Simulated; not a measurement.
Values are calculated unless marked as measured or tabulated.
Fractional charge and spin in the 6p shell of thorium: the spin-up occupation runs from 2 to 3 and the spin-down occupation from 2 to 3; the fullest corner is Th3+, [Hg] 5f(up 0.5, down 0.5) 6p(up 3, down 3). Code: a radial shooting solver on a logarithmic mesh with Libxc functionals. Model: scalar-relativistic Kohn-Sham, PBE, spin-polarised, spherical densities, point nucleus. Energy (eV) minus the two flat planes that join the four corners (they meet along the diagonal where the two added fractions sum to one electron); zero is where a piecewise linear energy would lie.

\begin{tabular}{lrrrrr}
down \ up & 2 & 2.25 & 2.5 & 2.75 & 3 \\ \hline
2 & 0.000 & -1.079 & -1.435 & -1.074 & 0.000 \\
2.25 & -1.079 & -1.380 & -0.967 & 0.155 & -1.030 \\
2.5 & -1.435 & -0.967 & 0.207 & -0.929 & -1.369 \\
2.75 & -1.074 & 0.155 & -0.929 & -1.320 & -1.024 \\
3 & 0.000 & -1.030 & -1.369 & -1.024 & 0.000 \\
\end{tabular}

Corners above the fullest one (they belong to Th4+ and the next ion): (up 3, down 2) 48.269 eV, (up 2, down 3) 48.269 eV, (up 2, down 2) 108.59 eV. With half an added electron in each spin the energy lies 0.207 eV from the planes, and with half an added electron in spin up alone -1.435 eV. The planes are only a guide here: the flat-plane condition holds for ground states with one frontier orbital, while this shell lies below other occupied shells, so the corners above the fullest one are inner-hole states and not the ground states of those ions.

Time and hardware: 15 timed runs behind this needed 0.34 to 0.36 s of wall time each (median 0.35 s), on one thread (processor not recorded).
